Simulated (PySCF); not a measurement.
Geometry (Å), X unknown:
```csv
atom,x,y,z
X1,-0.01,0.00,0.60
C2,-0.09,0.06,2.64
O3,-0.13,0.09,3.77
C4,0.07,-0.06,-1.47
H5,-0.94,-0.03,-1.91
H6,0.57,-0.97,-1.82
H7,0.63,0.81,-1.87
```

Total charge 0, multiplicity 1, PBE0-D3(BJ)/def2-SVP geometry.

GIAO shieldings of the other atoms, PBE0, dyall-v2z on X and pcJ-1 elsewhere, two-component X2C with screened spin–orbit coupling, gas phase (PySCF).

| atoms | spin-free (ppm) | with spin–orbit (ppm) |
| --- | --- | --- |
| O3 | -41.3 | -38.8 |
| C2 | 14.1 | 6.4 |
| C4 | 200.0 | 198.8 |
| H5/H6/H7 | 31.82 | 31.64 |

The difference holds spin–orbit coupling.

Question: What is X, and roughly what is its own shielding with spin–orbit coupling?

Answer: X is silver (Ag); σ = 3697 ppm at X1. The compound is Ag(CO)Me ([CH3][Ag]<-[C-]#[O+], C₂H₃AgO).

Of two timed runs behind this (PBE0/pcJ-1 Ag:dyall-v2z NMR shielding; inputs of 7 atoms), the shorter needed 44 s of wall time and the longer 2.7 min, on one thread of Intel Xeon Platinum 8259CL. The hosts were shared with other jobs, which can slow a run.
